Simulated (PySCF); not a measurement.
BrCl₂FGe.

```xyz
5

F     -0.6560    -1.9366     0.0000
Ge    -0.4065    -0.2271     0.0000
Cl    -1.3394     0.5535     1.7566
Cl    -1.3394     0.5535    -1.7566
Br     1.8415     0.1679     0.0000
```

The structure is a stationary point at B3LYP-D3(BJ)/def2-SVP.

These are PBE/pcSseg-1 in PySCF values and carry that method's errors. Non-relativistic, no solvent.

Task: Give the absolute GIAO shielding of each atom: isotropic value and principal components (ppm). (The exact figures need the calculation; the answer reports its results.)

Result: 
| atom | σ(iso) | σ11 | σ22 | σ33 | span |
|---|---|---|---|---|---|
| F1 | 193.3 | 130.2 | 132.1 | 317.4 | 187.2 |
| Ge2 | 1149.2 | 1103.7 | 1149.6 | 1194.3 | 90.6 |
| Cl3 | 648.7 | 460.5 | 502.6 | 983.1 | 522.6 |
| Cl4 | 648.7 | 460.5 | 502.6 | 983.1 | 522.6 |
| Br5 | 2003.2 | 1543.7 | 1638.2 | 2827.7 | 1284.0 |
